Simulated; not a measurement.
Saddle point of CH$_{5}$GaOS, closed shell (CH₅GaOS ([CH3][O][GaH][SH]) → CH₄O ([CH3][OH]) + GaHS ([S][GaH]) (still joined by a long Ga–O bond); bonds formed: O2–H5; bonds broken: S4–H5; bonds weakened to dative contacts: Ga1–O2), PBE0-D4/def2-TZVP structure:

Ga1  (-0.743, -0.211, 1.575)
O2  (0.538, 0.040, 0.149)
C3  (0.442, -0.259, -1.228)
S4  (-0.543, 1.873, 1.853)
H5  (0.318, 1.211, 0.609)
H6  (-1.288, -1.629, 1.834)
H7  (1.368, 0.038, -1.726)
H8  (-0.395, 0.271, -1.697)
H9  (0.302, -1.334, -1.371)
(Å)

Energies are electronic, without zero-point energy. Barriers and step energies count from the start structure reached by relaxing down the imaginary mode; all methods use the PBE0-D4 structures, on which another method's saddle can fall below an end. Computed with an electronic-structure code (basis: def2-TZVPP, with def2-QZVPP for the basis limit); correlated methods freeze the cores. Filled d shells of the heavier atoms are correlated. The def2 sets are not built for correlating such inner shells, so the correlated values are less sure here. B3LYP uses VWN-RPA correlation. Extrapolation: Hartree–Fock as exp(−7.88 √X), correlation as X^−2.97.

| method | barrier (kJ/mol) | step energy (kJ/mol) |
| --- | --- | --- |
| SPW92 | 70.5 | 55.5 |
| PBE-D4 | 87.6 | 56.6 |
| BLYP-D4 | 99.0 | 57.5 |
| r2SCAN-D4 | 99.6 | 63.5 |
| B97M-V | 111.6 | 62.9 |
| PBE0-D4 | ? | 62.3 |
| B3LYP-D4 | ? | 62.2 |
| r2SCAN0-D4 | 109.6 | 65.7 |
| BHLYP-D4 | 129.1 | 69.1 |
| CAM-B3LYP-D4 | 117.8 | 70.0 |
| wB97X-V | 121.2 | 74.4 |
| wB97M-V | 114.7 | 64.9 |
| B2PLYP | 112.9 | 64.5 |
| PBE-QIDH | 112.3 | 68.0 |
| RPA on PBE | 116.5 | 69.0 |
| HF | 166.7 | 78.0 |
| MP2 | ? | 66.6 |
| CCSD | 128.3 | 72.0 |
| CCSD(T) | 117.2 | 67.7 |

(1) Fill in the withheld barriers. (Judge from chemistry; the value comes from the calculation.)

The T1 diagnostic stays at or below 0.016.

## Answers

(1) By the calculation: PBE0-D4 102.8; MP2 108.4; B3LYP-D4 110.4 kJ/mol. Each is the energy of the saddle less that of the start structure, by the same method.

For comparison, the barrier by CCSD(T) at an estimated basis limit (MP2 extrapolated from triple and quadruple zeta, plus CCSD(T) − MP2 in triple zeta) is 114.9 kJ/mol.

Labels in which every atom is bracketed show which atoms are joined, not bond orders.

For scale, one of the runs: CCSD(T)/def2-TZVPP, 222 basis functions, launched by `dft run in.yaml --threads 4 --pin off --events-out ev --progress --plain --max-ram 9574MiB`. The run took 2.3 min on 4 CPU threads of an Intel Xeon (shared host), with 3.4 GiB of host memory at its peak.
